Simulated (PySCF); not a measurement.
# Correlation energy of Rn⁺ (radon, charge +1)

[Xe] 4f14 5d10 6s2 6p5, 2P determinant. Calculation: PySCF 2.14, in aug-cc-pwCVTZ-DK3 (11s10p8d5f1g, 125 functions); the spin-free X2C one-electron Hamiltonian (Gaussian nucleus). Frozen: [Xe] 4f14 5d10; 7 electrons correlated.

MP2 pair energies summed by pair of shells (mhartree):

```tsv
pair	energy	share (%)
6p-6p	-66.71	61.3
6s-6p	-35.91	33.0
6s-6s	-6.27	5.8
```

Total MP2 correlation energy: -108.89 mhartree.

Same-spin part -23.60 and opposite-spin part -85.29 mhartree; SCS-MP2 scales them by 1/3 and 6/5 to -110.21 mhartree.
